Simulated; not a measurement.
The numbers below are computed, except where a source is named.
All-electron atom: Bk in [Rn] 5f9.5 7s1.5 (fractional occupations, a model configuration).

Level of theory: Dirac Kohn-Sham, PBE, spin-unpolarised, spherical densities, point nucleus; open shells are shared between the two j in proportion to 2j + 1 (a radial shooting solver on a logarithmic mesh with Libxc functionals).

Energy parts (eV):
total: -876998.39
kinetic: 1112265.54
electron-nucleus: -2299601.13
Hartree: 324741.94
exchange-correlation: -14404.73

Orbitals (lengths in bohr, moments of r in powers of bohr; <r^-3> diverges for s and p1/2):
orbital     occ.  eigenvalue (eV)      <r>       <r^4>   <1/r>  <r^-3>  small-component weight
1s1/2          2        -132007.6  0.01257   1.462e-07   136.2       -                1.45e-01
2s1/2          2        -25157.22  0.05193  0.00001930   34.81       -                3.45e-02
2p1/2          2        -24286.68  0.04175  0.00001088   34.64       -                3.46e-02
2p3/2          4        -19284.09  0.05270  0.00002260   24.24   42900                2.86e-02
3s1/2          2        -6453.534   0.1356   0.0006859   12.56       -                1.19e-02
3p1/2          2        -6060.072   0.1270   0.0005769   12.44       -                1.19e-02
3p3/2          4        -4891.185   0.1467   0.0009812   9.677   10890                1.01e-02
3d3/2          4        -4286.080   0.1261   0.0006121   9.581    1949                9.99e-03
3d5/2          6        -4056.765   0.1317   0.0007099   9.058    1452                9.56e-03
4s1/2          2        -1691.635   0.2933     0.01355   5.385       -                4.42e-03
4p1/2          2        -1512.035   0.2909     0.01364   5.264       -                4.31e-03
4p3/2          4        -1199.205   0.3288     0.02191   4.319    2960                3.62e-03
4d3/2          4        -918.9619   0.3234     0.02227   4.144   502.9                3.41e-03
4d5/2          6        -862.6300   0.3344     0.02528   3.960   363.8                3.25e-03
4f5/2          6        -493.5203   0.3190     0.02461   3.712   92.79                2.91e-03
4f7/2          8        -478.1950   0.3243     0.02615   3.643   86.21                2.84e-03
5s1/2          2        -381.2310   0.6014      0.2289   2.425       -                1.49e-03
5p1/2          2        -308.9002   0.6220      0.2688   2.310       -                1.39e-03
5p3/2          4        -230.2891   0.7024      0.4377   1.951   739.8                1.14e-03
5d3/2          4        -125.3892   0.7747      0.7009   1.730   106.3                9.30e-04
5d5/2          6        -113.7196   0.8027      0.8107   1.657   75.52                8.74e-04
5f5/2    4.07143          -2.2632    1.266       13.79   1.091   9.067                4.16e-04
5f7/2    5.42857          -0.8627    1.350       26.31   1.045   7.967                3.86e-04
6s1/2          2         -52.2278    1.336       5.810   1.005       -                3.55e-04
6p1/2          2         -31.3093    1.502       9.876  0.8831       -                2.79e-04
6p3/2          4         -19.4732    1.789       20.73  0.7214   102.2                1.94e-04
7s1/2        1.5          -3.5018    4.139       627.6  0.3024       -                3.14e-05

The highest occupied level is 5f7/2 at -0.863 eV. Summed over all electrons, <r^2> = 90.25 bohr^2, which gives a Langevin (diamagnetic) susceptibility term of -71.5 x 10^-6 cm^3/mol.

The run behind this took 0.58 s (wall time) on one thread (processor not recorded).
